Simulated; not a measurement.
Reaction (ligand exchange at the Sn–Cl bond): `C[NH][SnH]([Cl])[O]C` + H–F → `C[NH][SnH]([F])[O]C` + HCl

Isolated molecules relaxed with PBE0-D4/def2-TZVP; ΔE leaves out vibrations. CCSD(T)/CBS adds triple-zeta CCSD(T) − MP2 to the extrapolated MP2 energy (def2 sets, frozen cores). This one scheme is used for every species. DFT in def2-TZVPP. B3LYP here is the variant with VWN-RPA as its local correlation; programs differ in this. def2 core potentials past Kr. For Sn outer-core shells are correlated without core-valence functions, which leaves a few kJ/mol of doubt a bond. Each species was taken in one conformer, which may not be the lowest.

`C[NH][SnH]([Cl])[O]C`:

```xyz
14

C     2.357    0.261    0.035
N     1.021    0.236    0.605
Sn   -0.540    1.097   -0.308
Cl   -0.186    0.623   -2.559
O    -2.117    0.139    0.314
C    -2.178   -1.268    0.218
H     2.899    1.205    0.186
H     2.960   -0.544    0.465
H     2.301    0.079   -1.040
H     1.030    0.385    1.605
H    -0.915    2.744   -0.122
H    -2.313   -1.597   -0.819
H    -3.039   -1.607    0.800
H    -1.279   -1.753    0.618
```

H–F:

```xyz
2

F    -0.297   -0.289    0.199
H     0.297    0.289   -0.199
```

`C[NH][SnH]([F])[O]C`:

Cartesian coordinates in Å:
```
C -1.211 0.066 -1.999
N -1.040 0.236 -0.564
Sn -0.120 -1.158 0.533
F 1.196 -1.787 -0.718
O 0.794 -0.247 1.986
C 1.548 0.923 1.748
H -2.071 -0.556 -2.281
H -1.331 1.042 -2.478
H -0.316 -0.393 -2.421
H -1.846 0.656 -0.125
H -0.874 -2.515 1.218
H 2.547 0.682 1.368
H 1.661 1.452 2.699
H 1.063 1.599 1.035
```

HCl:

Z-matrix (Å, degrees):
```
Cl
H 1 1.279
```

Question: Is it downhill or uphill in electronic energy at CCSD(T)/CBS, and by how much? (An estimate is asked.)

Answer: Computed: Uphill: ΔE = +0.39 eV.

Question: What do these levels give: B3LYP-D4, HF/def2-TZVPP, SCS-MP2/def2-TZVPP, CCSD(T)/def2-TZVPP, SCS-MP2/def2-QZVPP, MP2/CBS(def2)? (An estimate is asked.)

Answer: The calculation gave: B3LYP-D4 0.33, HF/def2-TZVPP 0.32, SCS-MP2/def2-TZVPP 0.36, CCSD(T)/def2-TZVPP 0.36, SCS-MP2/def2-QZVPP 0.37, MP2/CBS(def2) 0.46 eV.

Largest T1 diagnostic among the species: 0.013.

In def2-TZVPP, CCSD(T) changes the Hartree–Fock value by +0.04 eV (the triples alone add +0.01 eV) and MP2 changes it by +0.11 eV. The D4 term adds +0.08 eV with B3LYP and +0.04 eV with PBE0; it sums over pairs of atoms, weighted by their polarisabilities, and B3LYP, whose exchange is more repulsive, gets the larger term.

Wall-clock times of runs on species here (2 to 14 atoms): CCSD(T)/def2-QZVPP single point (2 runs), 0.75 to 0.95 s each on 2 threads; PBE0-D4/def2-TZVPP single point (4 runs), 0.15 to 10 s each on 2 threads, plus one NVIDIA H100 GPU for 2 of the runs; PBE0-D4/def2-TZVP vibrational analysis (2 runs), 1.2 to 1.5 s each on 2 threads; CCSD(T)/def2-TZVPP single point (4 runs), 0.25 to 27 s each on 2 threads, plus one NVIDIA H100 GPU for 2 of the runs; MP2/def2-QZVPP single point (2 runs), 4.8 to 15 s each on one NVIDIA H100 GPU, with 2 threads; PBE0-D4/def2-TZVP relaxation (4 runs), 0.65 to 40 s each on 2 threads, plus one NVIDIA H100 GPU for 2 of the runs. The processor was AMD EPYC 7R13 (where recorded). Some hosts and some GPUs were shared, so the times are rough. The program was a development build.
